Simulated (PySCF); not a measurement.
Choosing a molecule for a target property.

All species are isolated and taken at one optimised geometry (atoms past krypton carry core potentials, spin–orbit coupling is left out); the electronic structure was computed with PySCF and density fitting.

The conformers computed, where there is a choice (atom-mapped SMILES and torsion angles):
- `[N:1]#[C:2]/[CH:3]=[CH:4]/[CH2:5][SiH2:6]/[CH:7]=[CH:8]/[SiH3:9]`: C3–C4–C5–Si6 -95°, C4–C5–Si6–C7 66°, C5–Si6–C7–C8 -85°
- `[SiH3:1][N:2]([SiH3:3])[C@@:4]12[C@@H:5]3[C@H:6]4[C@@H:7]3[C@@H:8]1[C@@H:9]24`: Si1–N2–C4–C5 88°
- `[F:1][CH:2]([F:3])[C@:4]1([F:5])[CH2:6][O:7]1`: F1–C2–C4–F5 179°
- `[N:1]#[C:2][Si@@H:3](/[CH:4]=[CH:5]/[SiH3:6])[CH:7]1[CH2:8][CH2:9]1`: C2–Si3–C4–C5 2°, C2–Si3–C7–C8 151°

Question: Wanted: static isotropic polarisability below 100 au (B3LYP/def2-SVPD) and HOMO energy above -7.7 eV (B3LYP/def2-SVPD), at PBE0-D3(BJ)/def2-SVP geometries. Which candidate meets both?
A. `[SiH3]N([SiH3])[C@@]12[C@@H]3[C@H]4[C@@H]3[C@@H]1[C@H]42`
B. `[SiH2](C/C=C/C#N)/C=C/[SiH3]`
C. `C1O[C@]1(F)C(F)F`
D. `[InH2][O]C`
E. `[BH3-][PH+](C)C`

Answer: D. Computed values:
```csv
species,static isotropic polarisability,HOMO energy
C1O[C@]1(F)C(F)F,41.5 au,-8.92 eV
[InH2][O]C,57.3 au,-7.09 eV
[BH3-][PH+](C)C,71.7 au,-7.94 eV
[SiH3]N([SiH3])[C@@]12[C@@H]3[C@H]4[C@@H]3[C@@H]1[C@H]42,118.9 au,-6.44 eV
[SiH2](C/C=C/C#N)/C=C/[SiH3],136.0 au,-7.40 eV
```

Question: Wanted: electronic spatial extent ⟨r²⟩ about the centre of nuclear charge between 550 bohr² and 2400 bohr² (B3LYP/def2-SVPD) and HOMO–LUMO gap below 9 eV (B3LYP/def2-SVPD), at PBE0-D3(BJ)/def2-SVP geometries. Which candidate meets both?
A. `N#C[Si@@H](/C=C/[SiH3])C1CC1`
B. `C1[C@](C(F)F)(F)O1`
C. `[BH3-][PH+](C)C`
D. `N#C/C=C/C[SiH2]/C=C/[SiH3]`

Answer: D. Computed values:
| species | electronic spatial extent ⟨r²⟩ about the centre of nuclear charge | HOMO–LUMO gap |
| --- | --- | --- |
| [BH3-][PH+](C)C | 478 bohr² | 7.88 eV |
| C1[C@](C(F)F)(F)O1 | 627 bohr² | 9.31 eV |
| N#C/C=C/C[SiH2]/C=C/[SiH3] | 2313 bohr² | 5.69 eV |
| N#C[Si@@H](/C=C/[SiH3])C1CC1 | 2518 bohr² | 6.48 eV |

Question: Wanted: smallest rotational constant below 0.6 GHz (PBE0-D3(BJ)/def2-SVP) and vertical ionisation energy below 10 eV (ΔSCF B3LYP/def2-SVPD), at PBE0-D3(BJ)/def2-SVP geometries. Which candidate meets both?
A. `[BH3-][PH+](C)C`
B. `C(/C=C/C#N)[SiH2]/C=C/[SiH3]`
C. `[H][In]([H])[O]C`
D. `[SiH3]N([SiH3])[C@@]12[C@@H]3[C@H]4[C@@H]3[C@@H]1[C@H]42`

Answer: B. Computed values:
```
                                                 species  smallest rotational constant  vertical ionisation energy
                            C(/C=C/C#N)[SiH2]/C=C/[SiH3]                     0.477 GHz                     9.26 eV
[SiH3]N([SiH3])[C@@]12[C@@H]3[C@H]4[C@@H]3[C@@H]1[C@H]42                     0.766 GHz                     8.31 eV
                                        [H][In]([H])[O]C                     2.845 GHz                     9.52 eV
                                         [BH3-][PH+](C)C                     3.264 GHz                    10.26 eV
```

Question: Wanted: dipole moment below 1 D (B3LYP/def2-SVPD) and lowest singlet excitation above 5.9 eV (TDDFT B3LYP/def2-SVPD), at PBE0-D3(BJ)/def2-SVP geometries. Which candidate meets both?
A. `[O]([InH2])C`
B. `FC(F)[C@]1(OC1)F`
C. `C#[C][Sn]([CH3])([CH3])[CH3]`
D. `N#C/C=C/C[SiH2]/C=C/[SiH3]`
E. `[BH3-][PH+](C)C`
F. `[SiH3]/C=C/[Si@H](C#N)C1CC1`

Answer: B. Computed values:
| species | dipole moment | lowest singlet excitation |
| --- | --- | --- |
| FC(F)[C@]1(OC1)F | 0.90 D | 8.21 eV |
| C#[C][Sn]([CH3])([CH3])[CH3] | 1.05 D | 6.08 eV |
| [O]([InH2])C | 1.75 D | 4.36 eV |
| [SiH3]/C=C/[Si@H](C#N)C1CC1 | 4.03 D | 5.63 eV |
| N#C/C=C/C[SiH2]/C=C/[SiH3] | 4.82 D | 5.12 eV |
| [BH3-][PH+](C)C | 5.00 D | 7.08 eV |

Wall times with 8 to 20 atoms in the input: PBE0-D3(BJ)/def2-SVP geometry optimisation (4 runs), 18 s to 3.9 min each; TDDFT B3LYP/def2-SVPD (7 runs), 22 s to 8.8 min each. They ran on one thread of various AMD EPYC, Arm Neoverse and Intel Xeon processors (where recorded). Each time covers all that its run computed. Some hosts were shared with other jobs, which can slow a run.
